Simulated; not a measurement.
Q: The table gives one normalised radial function P(r) = r R(r) (large component) of Bk40+ in [Kr] 4d8 4f11 5p2 (r in bohr). All-electron calculation, Dirac Kohn-Sham, BLYP, spin-unpolarised, spherical densities, finite nucleus; open shells fill j = l - 1/2 first; Fermi nuclear charge, rms radius 5.82 fm (estimated from 0.836 A^(1/3) + 0.57 fm). Program: a radial shooting solver on a logarithmic mesh with Libxc functionals.

r            P
0.0009887   0.2111
0.001277    0.2441
0.001663    0.2800
0.002148    0.3145
0.002775    0.3457
0.003613    0.3691
0.004668    0.3760
0.006029    0.3580
0.007851    0.3016
0.01014     0.1997
0.0131      0.0458
0.01706    -0.1587
0.02204    -0.3686
0.02846    -0.5255
0.03706    -0.5364
0.04788    -0.3184
0.06185     0.1179
0.08053     0.6075
0.104       0.7716
0.1355      0.3230
0.175      -0.5392
0.226      -1.0821
0.2943     -0.5613
0.3802      0.7444
0.4911      1.6679
0.6395      1.4438
0.826       0.6543
1.067       0.1515
1.389       0.0143
1.795       0.0005

Which n and l does it have? It may be an empty orbital.

A: n = 5, l = 0: the number of nodes gives n - l - 1 = 4, the rise at small r points to l (this Dirac orbital starts outside the nucleus as r^gamma with gamma = sqrt((l + 1)^2 - (Z/c)^2) = 0.71; the j = 1/2 orbital of l + 1 starts with the same power, but with a smaller coefficient, and then steepens), and the extent must fit the shell. The curve is that of 5s1/2. 5s1/2 (empty): eigenvalue -1594.8 eV, 4 radial nodes at r = 0.0140, 0.0582, 0.150, 0.331 bohr, <r> = 0.528 bohr, 90 % of the charge inside 0.735 bohr.

Time and hardware: the calculation behind this took 0.12 s (wall time) on one thread (processor not recorded).
